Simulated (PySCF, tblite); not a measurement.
Bond stretch in SMILES F[B-](F)(F)[NH3+]. The B2–N5 bond (B2 also carries F, F, F; N5 carries H, H, H) is pulled apart rigidly from the PBE0/def2-TZVP optimised geometry.

Levels of theory: GFN2-xTB, 300 K electronic temperature (tblite); UKS-PBE0 = unrestricted PBE0/cc-pVDZ (PySCF).

Energies relative to the lowest point of each curve near equilibrium, in kJ/mol; the last columns give the difference from UKS-PBE0:

| R / Å | GFN2-xTB | UKS-PBE0 | GFN2-xTB − UKS-PBE0 |
|---|---|---|---|
| 1.25 | 262.9 | 250.0 | 12.8 |
| 1.33 | 144.3 | 136.1 | 8.2 |
| 1.42 | 66.5 | 60.4 | 6.1 |
| 1.49 | 31.8 | 27.1 | 4.7 |
| 1.56 | 11.9 | 8.9 | 2.9 |
| 1.63 | 2.2 | 1.1 | 1.1 |
| 1.67 | 0.0 | 0.0 | 0.0 |
| 1.72 | 0.0 | 1.1 | -1.1 |
| 1.77 | 2.3 | 4.4 | -2.1 |
| 1.83 | 7.4 | 10.4 | -3.0 |
| 1.96 | 23.7 | 27.8 | -4.2 |
| 2.08 | 41.7 | 46.4 | -4.7 |
| 2.26 | 69.6 | 74.3 | -4.7 |
| 2.53 | 106.2 | 110.9 | -4.7 |
| 2.73 | 125.8 | 132.3 | -6.5 |
| 3.04 | 144.3 | 157.0 | -12.6 |
| 3.38 | 153.6 | 175.2 | -21.6 |
| 3.69 | 157.4 | 186.7 | -29.4 |
| 4.06 | 159.6 | 196.2 | -36.6 |
| 4.55 | 161.5 | 203.7 | -42.2 |
| 5.01 | 162.6 | 207.2 | -44.6 |
| 5.84 | 164.0 | 209.9 | -45.8 |

GFN2-xTB is furthest from UKS-PBE0 at 5.84 (-45.8 kJ/mol, below); its mean absolute difference over the points is 13.6 kJ/mol.
